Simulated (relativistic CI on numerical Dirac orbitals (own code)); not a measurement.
Lr⁸⁺: sensitivity of the levels to the model

Base calculation: Dirac-Coulomb-Breit CI, separate exchange-only KLI orbitals for each configuration, model QED, unscaled Slater integrals.

CI space (outside the closed core [Xe] 4f14 5d10): 5f⁹6s²6p⁶, 5f¹⁰6s²6p⁵, 5f⁸6s²6p⁶6d, 5f¹⁰6s6p⁶, 5f⁸6s²6p⁶7s, 5f⁸6s²6p⁶7p, 5f⁸6s²6p⁶8s, 5f⁹6s6p⁶7s, 5f¹⁰6p⁶7s, 5f¹¹6p⁶, 5f¹²6p⁵, 5f¹⁰6p⁶7p, 5f¹¹6p⁵7p. Double excitations out of closed p, d and f shells are left out; levels of such configurations are missing from the list, as are those of other unlisted configurations, and high levels can miss mixing partners.

Variants: (1) QED terms removed. Shifts of the energy above 5f¹⁰6s²6p⁵ ⁶K°19/2, in cm⁻¹, for the lowest level and the first level of each name with at least 55 % of one term (blank where a level changes its place among those of its configuration and J or its character, or is not in the variant):

| Level | Base | Δ(1) |
| --- | --- | --- |
| 5f¹⁰6s²6p⁵ ⁶K°19/2 | 0.0 | 0.0 |
| 5f¹⁰6s²6p⁵ ⁴H°13/2 | 14615.6 | +4.3 |
| 5f¹⁰6s²6p⁵ ⁶K°17/2 | 21847.1 | -72.8 |
| 5f⁹6s²6p⁶ ⁴M°21/2 | 42614.8 | -530.1 |
| 5f¹⁰6s²6p⁵ ⁴M°21/2 | 44623.4 | -79.5 |

At this charge configurations can still be misplaced by up to about 7 % of their energy. Terms inside the open d or f shell come out 10 to 20 % too wide with unscaled integrals. Levels and lines within the n = 5 or 6 shells can be off by up to 10 % or somewhat more, and those that change n by about 2 %, since core polarisation is missing. Levels that differ in their count of f electrons can be misplaced by several ten thousand cm⁻¹, since the correlation energy of f electrons is missing or only estimated; rates across such gaps can be off by orders of magnitude. The computed lowest level isn't the tabulated ground level, which NIST ASD gives as 5f9 6H°15/2.

Ionisation energy from the two ground configurations alone: base 143.143 eV; QED terms removed 143.079 eV. The NIST ASD value (theoretical) is 143 eV.

LS names give the leading component of a level, which can be under half, so a name can repeat, a term be missing and a line seem to break the LS rules.

Time and hardware: of two timed runs behind this, the shorter took 14 s of wall time and the longer 15 s, on one thread of Arm Neoverse V1. The hosts were shared, so the times are rough.
